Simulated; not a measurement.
Fr52+, 35 electrons, occupied as [Ar] 3d10 4s2 4p5.

All-electron calculation, scalar-relativistic Kohn-Sham, LDA (Slater exchange, VWN5 correlation), spin-polarised, spherical densities, finite nucleus; open shells are filled with parallel spins first (spin-orbit coupling, left out, can overturn this in heavy ions); Fermi nuclear charge, rms radius 5.6951 fm. Program: a radial shooting solver on a logarithmic mesh with Libxc functionals.

Energy parts (eV):
part                       energy
total                  -604276.84
kinetic                 702839.07
electron-nucleus      -1411314.66
Hartree                 112421.76
exchange-correlation     -8223.00

Orbitals (lengths in bohr, moments of r in powers of bohr; r(max) is where P^2 peaks):
| orbital | occ. | eigenvalue (eV) | <1/r> | r(max) |
|---|---|---|---|---|
| 1s up | 1 | -104051.5 | 111.2 | 0.008963 |
| 1s down | 1 | -104050.0 | 111.2 | 0.008963 |
| 2s up | 1 | -21327.02 | 26.22 | 0.05255 |
| 2s down | 1 | -21326.14 | 26.22 | 0.05255 |
| 2p up | 3 | -18479.60 | 22.52 | 0.04424 |
| 2p down | 3 | -18478.43 | 22.52 | 0.04425 |
| 3s up | 1 | -7255.164 | 9.849 | 0.1473 |
| 3s down | 1 | -7253.914 | 9.850 | 0.1473 |
| 3p up | 3 | -6446.119 | 8.803 | 0.1483 |
| 3p down | 3 | -6444.741 | 8.803 | 0.1483 |
| 3d up | 5 | -5708.666 | 8.219 | 0.1204 |
| 3d down | 5 | -5707.407 | 8.220 | 0.1204 |
| 4s up | 1 | -3456.654 | 4.788 | 0.3120 |
| 4s down | 1 | -3452.206 | 4.789 | 0.3119 |
| 4p up | 3 | -3154.651 | 4.384 | 0.3245 |
| 4p down | 2 | -3150.215 | 4.384 | 0.3244 |

The highest occupied level is 4p down at -3150.2 eV. Spin moment in Bohr magnetons: 1. The electron density at the nucleus is 4.445e+06 e/bohr^3 (large components only). For comparison, the ionisation energy in NIST's Atomic Spectra Database is 3115 eV (theoretical). In exact Kohn-Sham theory the highest level is minus the ionisation energy, but local and semilocal functionals leave it too shallow, through self-interaction and a potential that decays too fast; potentials with the right tail come closer. Summed over all electrons, <r^2> = 1.347 bohr^2, which gives a Langevin (diamagnetic) susceptibility term of -1.07 x 10^-6 cm^3/mol. The density falls to 0.001 e/bohr^3 at r = 0.85 bohr.

The calculation behind this needed 0.18 s of wall time on one thread (processor not recorded).
